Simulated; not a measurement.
Task: Calculated with a radial shooting solver on a logarithmic mesh with Libxc functionals: scalar-relativistic Kohn-Sham, PBE, spin-polarised, spherical densities, finite nucleus; open shells are filled with parallel spins first (spin-orbit coupling, left out, can overturn this in heavy ions); Fermi nuclear charge, rms radius of each element as measured or else 0.836 A^(1/3) + 0.57 fm. Each species is in its NIST ground configuration. Rank Te4+, O4+, Po4+, Se4+, S4+ by radius at which the density is 0.001 e/bohr^3 (bohr), largest first.

Result: Po4+ 3.28, Te4+ 3.24, Se4+ 2.93, S4+ 2.80, O4+ 2.13.

Cost: 10 timed runs behind this took 0.06 to 0.3 s of wall time each (median 0.17 s), on one thread (processor not recorded).
